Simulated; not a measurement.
Gas-phase electronic energies from the program, PBE0-D4/def2-TZVP geometries. CCSD(T)/CBS is the MP2 limit (def2-TZVPP, def2-QZVPP) plus CCSD(T) − MP2 in def2-TZVPP, frozen cores. DFT in def2-TZVPP. One conformer a species, not always the lowest.

`CBP` + `CN[SiH2]F` → `F[SiH2]NP` + `CBC`  (redistribution)

```
    level  ΔE (kcal/mol)
r2SCAN-D4           -7.7
  ωB97M-V          -10.2
      PBE           -5.9
     BLYP           -7.5
```

(1) What does CCSD(T)/CBS give? (An estimate is asked.)

Largest T1 diagnostic among the species: 0.015.

Results:

(1) The calculation gave: -8.8 kcal/mol. The listed levels differ from it by 1.1, -1.4, 2.9, 1.3 kcal/mol.

From BLYP to BHLYP (50 % exact exchange), in def2-TZVPP and without D4, ΔE moves by −2.2 kcal/mol. In def2-TZVPP, CCSD(T) changes the Hartree–Fock value by +2.8 kcal/mol (the triples alone add +0.6 kcal/mol) and MP2 changes it by +1.8 kcal/mol.

CCSD(T)/CBS has its own doubt, a few kJ/mol and more with outer-core shells, so smaller differences from it don't rank the levels.

Wall-clock times of runs on species here: PBE0-D4/def2-TZVP vibrational analysis (4 runs), 62 s to 3.2 min each. They ran on 2 threads of various AMD EPYC, Arm Neoverse and Intel Xeon processors (where recorded). Some shared hosts; development build.
